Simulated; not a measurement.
Problem. Hs3+, configuration [Rn] 5f14 6d3.75 7s1.25 (fractional occupations, a model configuration). Calculated with a radial shooting solver on a logarithmic mesh with Libxc functionals: scalar-relativistic Kohn-Sham, r2SCAN, spin-unpolarised, spherical densities, finite nucleus; meta-GGA in the generalised Kohn-Sham scheme; Fermi nuclear charge, rms radius 5.97 fm (estimated from 0.836 A^(1/3) + 0.57 fm). Some entries of the table are withheld. Estimate them.

orbital,occ.,eigenvalue (hartree),<1/r> (bohr^-1),<r^2> (bohr^2)
1s,2,-6406.664,170.6,(1)
2s,2,-1283.609,40.33,0.002333
2p,6,-989.1534,29.85,0.002341
3s,2,-341.8701,14.51,0.01509
3p,6,-262.6661,11.66,0.01763
3d,10,-210.6079,10.55,0.01499
4s,2,-96.62640,6.350,0.06765
4p,6,-70.90295,5.277,0.08376
4d,10,-50.98147,4.731,0.09044
4f,14,-31.94696,4.375,0.08291
5s,2,-24.89051,2.971,0.2674
5p,6,-16.49775,2.469,0.3529
5d,10,-9.37414,2.101,0.4598
6s,2,-5.10733,1.320,1.174
6p,6,-2.95369,1.020,1.830
5f,14,-2.81042,1.633,0.7476
6d,3.75,-1.26816,(2),3.652
7s,1.25,-1.23408,0.5395,6.219

Solution. 
(1) 1s <r^2> (bohr^2): 0.0001598
(2) 6d <1/r> (bohr^-1): 0.7101

Run time: the run behind this needed 0.16 s on one thread of Arm Neoverse V2. The host was shared with other jobs, which can slow a run.
